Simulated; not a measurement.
Start from `[GeH3][C]1=N[SiH2]1` and change one atom or group to get `CC1=N[SiH2]1`.

PBE0-D4/def2-TZVP geometries, multiplicity 1.

Scalar relativity is left out up to krypton.

```csv
property,`[GeH3][C]1=N[SiH2]1`
LUMO energy (PBE/def2-TZVPP) / eV,-2.20
LUMO energy (B3LYP/def2-TZVPP) / eV,-1.28
size of the dipole moment (PBE/def2-TZVPP) / D,1.60
zero-point energy (PBE0-D4/def2-TZVP) / kJ/mol,129.2
HOMO energy (PBE0/def2-TZVPP) / eV,-6.36
HOMO–LUMO gap (PBE/def2-TZVPP) / eV,3.10
```

(1) What does the change do to each property? (An estimate is asked.)

Answers

(1) The calculation gave: 
```tsv
property	`CC1=N[SiH2]1`	shift
LUMO energy (PBE/def2-TZVPP) / eV	-1.56	0.64
LUMO energy (B3LYP/def2-TZVPP) / eV	-0.60	0.68
size of the dipole moment (PBE/def2-TZVPP) / D	2.04	0.44
zero-point energy (PBE0-D4/def2-TZVP) / kJ/mol	167.3	38.1
HOMO energy (PBE0/def2-TZVPP) / eV	-6.51	-0.15
HOMO–LUMO gap (PBE/def2-TZVPP) / eV	3.80	0.70
```

With PBE0 the HOMO falls by 0.15 eV and the LUMO rises by 0.70 eV, so the gap widens by about 0.85 eV. PBE moves the HOMO by -0.06 eV and ωB97M-V by -0.25 eV. Dipoles are sizes alone; their direction can turn.

B3LYP here is the variant with VWN-RPA as its local correlation; programs differ in this.

Positive LUMOs are unbound, so they and the gaps depend on the basis.

Wall times of runs on species here (9 atoms): PBE0-D4/def2-TZVPP single point (2 runs), 3.1 to 4 s each; B97M-V/def2-TZVPP single point (2 runs), 8 to 12 s each; PBE0-D4/def2-TZVP relaxation (2 runs), 30 to 44 s each; PBE0-D4/def2-TZVP vibrational analysis (2 runs), 2.1 to 2.6 min each. They ran on 2 to 4 threads of Arm Neoverse V1 (where recorded). Some hosts were shared with other jobs. The program was a development build.
